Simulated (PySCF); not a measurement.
Cost of one run: shielding job, `C=N[SiH2]C#CC`.

Method: GIAO BHandHLYP/pcSseg-1 NMR shielding, non-relativistic, gas phase (PySCF 2.14.0, density-fitted response routines). Geometry: PBE0-D3(BJ)/def2-SVP. Work: shieldings, density fitting. The input is one job of a driver script: a line of settings, then coordinates in Å.

Command:
```bash
OMP_NUM_THREADS=1 python probes_run.py task.json out
```

Input:
```
{"job": {"kind": "nmr", "xc": "BHandHLYP", "basis": "pcSseg-1", "pop": false}, "charge": 0, "multiplicity": 1}
C     -2.399990    -0.508275    -0.820105
N     -2.563267     0.382540     0.058414
Si    -1.282309     1.109022     1.013409
C      0.370910     0.431815     0.605257
C      1.450165    -0.053942     0.307485
C      2.740400    -0.621876    -0.034921
H     -1.414216    -0.942524    -1.095242
H     -3.268158    -0.910038    -1.375995
H     -1.307762     2.575173     0.753230
H     -1.593416     0.850868     2.446781
H      3.250813    -1.007267     0.861496
H      3.393228     0.133219    -0.499909
H      2.628431    -1.456141    -0.744778
```

Hardware: one thread of an Arm Neoverse N1, no GPU, shared host with 64 logical CPUs at a one-minute load of 60. PySCF's memory limit was set to 1760 MB.

Problem. How large is the basis?

Solution. 144 functions for 52 electrons, with 763 fitting functions; the fitted three-index integrals, 763 × 144 × 145/2 numbers of 8 bytes, come to 61 MiB.

Problem. Which is nearest to the wall time?
A. 2.6 min
B. 2.4 s
C. 19 s

Solution. C. The run took 19 s. The SCF took 13 cycles.

Problem. How much memory does it need at the peak?

Solution. About 0.77 GiB. Peak memory is the resident size of the whole Python process, interpreter and libraries included.

The SCF part of the output:
```
coarse grid: 11376 points
cycle   1  E = -500.5665288693  dE =  6.032e-01  |g| = 4.534e-01  |ddm| = 3.423e+00
cycle   2  E = -500.5622924757  dE =  4.236e-03  |g| = 5.179e-01  |ddm| = 8.211e-01
cycle   3  E = -500.6201948575  dE = -5.790e-02  |g| = 9.175e-02  |ddm| = 4.165e-01
cycle   4  E = -500.6220207659  dE = -1.826e-03  |g| = 3.960e-02  |ddm| = 9.861e-02
cycle   5  E = -500.6223832813  dE = -3.625e-04  |g| = 1.570e-02  |ddm| = 4.446e-02
cycle   6  E = -500.6224386645  dE = -5.538e-05  |g| = 2.914e-03  |ddm| = 1.335e-02
cycle   7  E = -500.6224412728  dE = -2.608e-06  |g| = 8.581e-04  |ddm| = 3.650e-03
final grid: 105360 points
cycle   8  E = -500.6520517139  dE = -8.777e-06  |g| = 2.015e-03  |ddm| = 9.924e-03
cycle   9  E = -500.6520522415  dE = -5.276e-07  |g| = 1.412e-03  |ddm| = 3.336e-03
cycle  10  E = -500.6520527397  dE = -4.982e-07  |g| = 1.867e-04  |ddm| = 1.281e-03
cycle  11  E = -500.6520527442  dE = -4.511e-09  |g| = 1.424e-04  |ddm| = 2.413e-04
cycle  12  E = -500.6520527492  dE = -4.977e-09  |g| = 2.612e-05  |ddm| = 1.132e-04
cycle  13  E = -500.6520527494  dE = -1.614e-10  |g| = 5.818e-06  |ddm| = 3.076e-05
converged SCF energy = -500.6520527494
```

On the final grid dE counts from the start density on that grid.

Other jobs ran on the host; a repeat could differ by tens of per cent or more.
